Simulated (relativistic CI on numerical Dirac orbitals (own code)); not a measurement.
A reference radial Dirac CI calculation of Th²⁺ gave the lowest total energy -26450.91567 Ha in 14 SCF steps, from this input:

```
atom Th  Z=90  charge=2  electrons=88
nucleus A=232  rms_radius_fm=5.7848
hamiltonian dirac-coulomb  breit=on  qed=on  c_scale=1
orbitals kli  potential=per-configuration
slater_scale 1
correlation none
mixing on
grid step=0.0125 r_max=86.5
scf mixing=0.4 start=green max_iterations=150 tolerance=2e-08 node_fill=0.05
configurations
  [Rn] 5f 6d
end
```

One setting was then changed, and the output read:

```
SCF 1: [Rn] 5f 6d
 iter      energy (Ha)   residual   last orbital (Ha)
    1    -26469.994206   2.82e+00     -1.00220
    2    -26505.921870   1.01e+00     -0.65019
    3    -26509.468508   3.31e-01     -0.59359
    4    -26509.785084   1.10e-01     -0.64652
    5    -26509.788723   8.91e-02     -0.64439
    6    -26509.806094   8.14e-03     -0.66657
    7    -26509.804870   3.10e-03     -0.66785
    8    -26509.805524   7.42e-04     -0.66884
    9    -26509.805441   3.95e-05     -0.66902
   10    -26509.805433   6.04e-06     -0.66906
   11    -26509.805433   1.81e-06     -0.66907
   12    -26509.805434   1.56e-07     -0.66907
   13    -26509.805434   8.20e-08     -0.66907
   14    -26509.805434   1.90e-08     -0.66907
orbital energies (Ha): 5d5/2 -3.6768  6s -2.2003  6p1/2 -1.6122  6p3/2 -1.3413  5f5/2 -0.6696  5f7/2 -0.6487  6d3/2 -0.6903  6d5/2 -0.6691
configuration averages (Ha): Dirac-Coulomb, Breit, QED
  5f 6d                       -26509.805434   34.660134   24.277954
levels: no., configuration, term, J, E (cm-1), weight
   1 5f 6d                  3H*  4                0.0  0.75
   2 5f 6d                  3F*  2             1228.7  0.80
   3 5f 6d                  1G*  4             2820.7  0.59
   4 5f 6d                  3H*  5             3359.1  1.00
   5 5f 6d                  3F*  3             3562.7  0.91
   6 5f 6d                  3G*  3             4731.7  0.85
   7 5f 6d                  1D*  2             5886.6  0.59
   8 5f 6d                  3F*  4             6510.5  0.77
   9 5f 6d                  3H*  6             6628.6  1.00
  10 5f 6d                  3D*  1             6759.6  0.86
  11 5f 6d                  3G*  4             7482.1  0.89
  12 5f 6d                  3D*  3             8765.2  0.56
  13 5f 6d                  3P*  1             8819.0  0.85
  14 5f 6d                  3P*  0             8855.1  1.00
lowest total energy -26450.899553 Ha
end: converged
```

(1) Which setting was changed?
A. configuration list
B. QED terms
C. start potential
D. Slater scale

Answers

(1) D. The Slater scale 0.5.
